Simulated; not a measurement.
A set of 12 reactions (group exchange), with CCSD(T)/CBS values in kJ/mol:

| reaction | ΔE |
| --- | --- |
| `C[Si](C)(C)[GaH2]` + `CC(F)I` → `FC(I)[CH2][GaH2]` + `C[SiH](C)C` | 3.0 |
| `[SiH3]C/C=C/Cl` + `[CH3][SbH][OH]` → `[CH3][SbH][SiH3]` + `OC/C=C/Cl` | 56.6 |
| `[SeH][SiH]1CS1` + `CC=N` → `CC(=N)[SeH]` + `C1[SiH2]S1` | 88.2 |
| `NCN[SiH3]` + `CO[SiH2]C` → `CO[SiH2]C[SiH3]` + `NCN` | 39.1 |
| `F[CH]([SiH3])[SnH3]` + `[CH3][SbH][SH]` → `[CH3][Sb]([SiH3])[SH]` + `F[CH2][SnH3]` | -47.9 |
| `CCSS` + `C=C` → `C=CCC` + `SS` | 0.0 |
| `C[SiH2]C=O` + `C[SiH2]F` → `C[SiH2][SiH](C)F` + `C=O` | -4.7 |
| `ClB(Cl)B(Cl)Cl` + `C=C` → `C=CB(Cl)Cl` + `ClBCl` | -39.9 |
| `C#C[Se]BF` + `[InH3]` → `C#[C][InH2]` + `FB[SeH]` | -82.3 |
| `C[CH2][Al]([OH])[SH]` + `CC(C)C(C)C` → `CC(C)C(C)(C)C` + `[CH3][Al]([OH])[SH]` | -23.3 |
| `CSBO` + `BC[SiH2]S` → `BC[SiH2]BO` + `CSS` | 183.6 |
| `FCB(Cl)O[SiH3]` + `C=C1C[Se]1` → `[SiH3]/C=C1\C[Se]1` + `OB(Cl)CF` | 89.3 |

Isolated molecules relaxed with PBE0-D4/def2-TZVP; ΔE leaves out vibrations. CCSD(T)/CBS is the MP2 limit (def2-TZVPP, def2-QZVPP) plus CCSD(T) − MP2 in def2-TZVPP, frozen cores. This one scheme is used for every species. Double bonds are as drawn, so ΔE can hold a change between cis and trans. Functionals use def2-TZVPP. B3LYP here is the variant with VWN-RPA as its local correlation; programs differ in this. def2 core potentials past Kr. For Ga, I, In, Sb, Se, Sn outer-core shells are correlated without core-valence functions, which leaves a few kJ/mol of doubt a bond. Scalar relativity is left out up to krypton. One conformer a species, not always the lowest. Close contacts that the SMILES don't draw, and that count in the energies: Ga···I 3.02 Å in `FC(I)[CH2][GaH2]`.

Task: Give the mean, mean absolute and largest difference (level minus CCSD(T)/CBS, kJ/mol) for: PBE-D4, r2SCAN-D4, ωB97X-V, ωB97M-V, B2PLYP, r2SCAN, B3LYP, HF/def2-TZVPP, SCS-MP2/def2-TZVPP, CCSD/def2-TZVPP, MP2/def2-QZVPP, SCS-MP2/def2-QZVPP, HF/CBS(def2), CCSD/CBS(def2). (Estimate.)

Result: Computed: 
```tsv
level	mean	mean absolute	largest
PBE-D4	-2.7	9.3	18.8
r2SCAN-D4	-0.4	2.9	10.6
ωB97X-V	0.9	3.0	7.7
ωB97M-V	1.0	2.5	6.6
B2PLYP	1.8	3.6	7.0
r2SCAN	-0.4	3.0	10.0
B3LYP	2.2	5.9	14.0
HF/def2-TZVPP	5.8	10.9	21.1
SCS-MP2/def2-TZVPP	1.6	3.5	9.6
CCSD/def2-TZVPP	0.7	2.9	5.7
MP2/def2-QZVPP	0.5	3.9	11.6
SCS-MP2/def2-QZVPP	2.0	3.3	7.9
HF/CBS(def2)	6.4	10.8	22.9
CCSD/CBS(def2)	1.0	1.9	3.8
```

The largest T1 diagnostic in the set is 0.015, for `C=O` (customary mark 0.02).

CCSD(T)/CBS is a level of theory with its own doubt, and the functionals carry their triple-zeta basis error, so these figures describe this set and don't rank the functionals.

Wall-clock times of runs on species here (4 to 23 atoms): PBE-D4/def2-TZVPP single point (47 runs), 0.4 to 6 s each on 2 to 4 threads, plus one NVIDIA H100 GPU for 5 of the runs; wB97X-V/def2-TZVPP single point (47 runs), 0.95 to 15 s each on 2 to 4 threads, plus one NVIDIA H100 GPU for 5 of the runs; MP2/def2-QZVPP single point (42 runs), 3.4 to 40 s each on 2 to 4 threads, plus one NVIDIA H100 GPU for 6 of the runs; PBE0-D4/def2-TZVP vibrational analysis (35 runs), 4 s to 6.5 min each on 2 to 4 threads, plus one NVIDIA H100 GPU for 2 of the runs. They ran on various AMD EPYC, Arm Neoverse and Intel Xeon processors (where recorded). Some hosts and some GPUs were shared, so the times are rough. The program was a development build.
